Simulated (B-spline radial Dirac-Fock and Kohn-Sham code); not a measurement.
**Form factor and incoherent scattering function of Ac⁸⁴⁺**

System: actinium as Ac⁸⁴⁺, configuration 1s2 2s2 2p1.

Method: Dirac-Fock densities. Computed with a B-spline atomic structure program. f₀ is the Fourier transform of the spherical electron density, S the Waller-Hartree incoherent function, and s = sin θ/λ. The electron scattering factor follows from the Mott-Bethe formula f_e = 0.023934 Å⁻¹·(Z − f₀)/s².

```
s (Å⁻¹)     f₀      S  f_e (Å)
      0  5.000  0.000        –
   0.05  5.000  0.000  804.184
   0.06  5.000  0.001  558.462
   0.08  4.999  0.001  314.136
   0.09  4.999  0.001  248.207
   0.11  4.999  0.002  166.155
   0.13  4.999  0.002  118.964
   0.16  4.998  0.004   78.536
   0.19  4.997  0.005   55.693
   0.23  4.995  0.008   38.007
   0.28  4.993  0.011   25.646
   0.33  4.990  0.016   18.464
    0.4  4.986  0.023   12.567
   0.48  4.980  0.034    8.728
   0.57  4.972  0.047    6.190
   0.69  4.959  0.069    4.225
   0.82  4.942  0.097    2.992
   0.99  4.915  0.140    2.053
   1.19  4.878  0.200    1.422
   1.42  4.828  0.281    0.999
   1.71  4.754  0.398    0.690
   2.05  4.653  0.556    0.480
   2.45  4.517  0.761    0.337
```

f₀ starts at the number of electrons, 5. The sum of ⟨r²⟩ over the electrons is 0.01189 bohr². For an ion f_e diverges as s goes to zero, because of the net charge.
